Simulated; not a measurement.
Isolated molecules relaxed with PBE0-D4/def2-TZVP; ΔE leaves out vibrations. CCSD(T)/CBS is the MP2 limit (def2-TZVPP, def2-QZVPP) plus CCSD(T) − MP2 in def2-TZVPP, frozen cores. DFT in def2-TZVPP. B3LYP here is the variant with VWN-RPA as its local correlation; programs differ in this. One conformer a species, not always the lowest. Close contacts that the SMILES don't draw, and that count in the energies: Cl···Al 2.55 Å in `[CH3][Al]([CH3])[O]BCl`.

`BB(C)BCl` + `[CH3][Al]([CH3])[OH]` → `[CH3][Al]([CH3])[O]BCl` + `BBC`  (cleavage of the B–B bond)

```csv
level,ΔE (kcal/mol),difference from CCSD(T)/CBS
PBE-D4,-36.9,2.6
r2SCAN-D4,-39.5,0.0
B3LYP-D4,-38.7,0.8
ωB97X-V,-39.6,-0.1
ωB97M-V,-40.9,-1.4
B2PLYP,-39.1,0.4
r2SCAN,-39.4,0.1
PBE0,-37.8,1.7
HF/def2-TZVPP,-40.6,-1.1
MP2/def2-TZVPP,-40.7,-1.2
CCSD/def2-TZVPP,-39.3,0.2
CCSD(T)/def2-TZVPP,-39.6,-0.1
HF/def2-QZVPP,-40.9,-1.4
MP2/def2-QZVPP,-40.7,-1.2
HF/CBS(def2),-40.9,-1.4
CCSD/CBS(def2),-39.2,0.3
CCSD(T)/CBS,-39.5,0
```

Largest T1 diagnostic among the species: 0.014.

The D4 term adds −1.0 kcal/mol with B3LYP and −0.5 kcal/mol with PBE0; it sums over pairs of atoms, weighted by their polarisabilities, and B3LYP, whose exchange is more repulsive, gets the larger term. From PBE to PBE0 (25 % exact exchange), in def2-TZVPP and without D4, ΔE moves by −1.5 kcal/mol.

CCSD(T)/CBS has its own doubt, a few kJ/mol and more with outer-core shells, so smaller differences from it don't rank the levels.

Wall-clock times of runs on species here (9 to 13 atoms): PBE0-D4/def2-TZVPP single point (4 runs), 1.8 to 6.5 s each on 2 to 4 threads, plus one NVIDIA H100 GPU for one of the runs; PBE0-D4/def2-TZVP vibrational analysis (3 runs), 63 s to 4.7 min each on 2 to 4 threads. They ran on AMD EPYC 7R13 or Arm Neoverse V1 (where recorded). Some hosts and some GPUs were shared with other jobs. The program was a development build.
